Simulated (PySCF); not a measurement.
A survey of ³³S NMR shifts

Method: shielding tensors at PBE0/pcSseg-1 (GIAO), GFN2-xTB structure, in PySCF (isolated molecule, relativity neglected, fast rotation and ring inversion assumed for equivalent nuclei, one computed conformer).

Shieldings were converted by a linear fit to measured shifts: ³³S (scatter 33.3 ppm rms vs sulfate, solution or neat liquid). Occasional misses reach two or three times the rms, and more in compound classes unlike the fitted ones.

Task: Give the ³³S shifts of `C#CC/P=P\c1cccs1`, `CO[SiH2]c1ccc(OC)s1`, `C[S@@](=O)Cc1ccoc1[SiH3]`.

Result: 
| compound | environment | δ (ppm) |
| --- | --- | --- |
| C#CC/P=P\c1cccs1 | aromatic ring sulfur | -87 |
| CO[SiH2]c1ccc(OC)s1 | aromatic ring sulfur | -136 |
| C[S@@](=O)Cc1ccoc1[SiH3] | sulfoxide sulfur | 8 |

Task: Match the shifts 366, 211, -300, -398, -457, -551 ppm to `O=CO[C@@H]1C[C@@]12C[C@@H]2S[SiH3]`, `O=COCC(=S)[C@H]1CC[SiH2]1`, `CCO[SiH2]SC1=CCC1=O`, `NC(=S)C#CC(=O)O`, `CS/C=C\[C@H]1OC[SiH2]C1=O`, `C[SiH2]O[Si@@H](C)S[SiH3]`.

Result: 366: O=COCC(=S)[C@H]1CC[SiH2]1 (thione sulfur); 211: NC(=S)C#CC(=O)O (thione sulfur); -300: CS/C=C\[C@H]1OC[SiH2]C1=O (sulfide sulfur); -398: CCO[SiH2]SC1=CCC1=O (sulfur bonded to C, Si); -457: O=CO[C@@H]1C[C@@]12C[C@@H]2S[SiH3] (sulfur bonded to C, Si); -551: C[SiH2]O[Si@@H](C)S[SiH3] (sulfur bonded to 2 Si).

Time and hardware: 9 timed runs behind this (PBE0/pcSseg-1 NMR shielding; inputs of 11 to 20 atoms) took 25 to 95 s of wall time each (median 75 s), on one thread of various AMD EPYC, Arm Neoverse and Intel Xeon processors. The hosts were shared with other jobs, which can slow a run.
